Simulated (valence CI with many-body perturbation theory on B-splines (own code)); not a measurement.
**Cm25+ in brief**

Calculated by valence CI with perturbative core correlation (CI+MBPT): three valence electrons over a frozen Dirac-Fock core [Xe] 4f14, a basis of 7 s, 7 p, 8 d, 6 f, 4 g, 1 h functions for each j, with the one-electron correlation potential Σ1 (screened to all orders), the two-electron term Σ2, the three-electron term Σ3, Breit, model QED; selected single and double excitations, second order for the rest, scaled by the run's own slope (own B-spline code, finite nucleus).

No measured spectrum was set against this ion. As an estimate, terms of the open shell hold to 2 to 4 % of their energy, and close levels can change places. Only levels of the ground parity were solved; by the run's estimate the other parity begins above the list, which can be wrong where configurations are misplaced.

Levels are named by their leading jj configuration (3d3/2^4 stands for four electrons in 3d with j = 3/2), which in mixed levels can hold well under half, so a name can repeat and another be missing.

Rates and lifetimes use the calculated energies. Strong lines usually hold to 10 to 20 %, long lifetimes can be off by a factor of two.

Task: What is the ground level?

Result: (5d3/2^3) J=3/2, composition 47 % 5d3 4F + 38 % 5d3 2D + 11 % 5d3 2P, g = 0.713.

Task: What is the ionisation energy?

Result: 690.54 eV; NIST lists 689 ± 4 eV (theoretical).

Task: How well does LS coupling describe the low levels?

Result: Among the lowest 19 levels the leading LS term, summed over configurations, holds 57 % on average. For single configurations the figures are 57 % in LS and 97 % in jj coupling. Terms mix most in the J = 5/2 level at 30.051 eV, where the leading one holds 39 %.

Cost: the calculation behind this took 62 s of wall time on one thread of Arm Neoverse V1. The host was shared, so the time is rough.
